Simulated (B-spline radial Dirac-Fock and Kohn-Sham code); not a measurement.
Z = 106 (seaborgium), transition energy 596 keV. These are calculated numbers from a radial B-spline solver; the model is a Dirac-Hartree-Slater potential of the neutral atom with a Latter tail (no hole, which puts coefficients of high multipoles low close above an edge), finite nucleus with surface currents. Subshells that would emit electrons below 1 keV are left out.

Question: A pure transition shows α(K) = 1.26, L1/L2 = 3.60 and L1/L3 = 6.93. What is its multipolarity?
A. E4
B. E1
C. E3
D. M1
E. M3
F. M4
G. E2
H. M2

Answer: E. For comparison, α(K), L1/L2, L1/L3 are E1 0.0120, 3.50, 10.6; E2 0.0377, 0.665, 4.44; E3 0.0890, 0.416, 4.27; E4 0.180, 0.328, 3.83; M1 0.414, 5.36, 422; M2 0.796, 4.70, 33.2; M4 2.01, 2.90, 2.86.
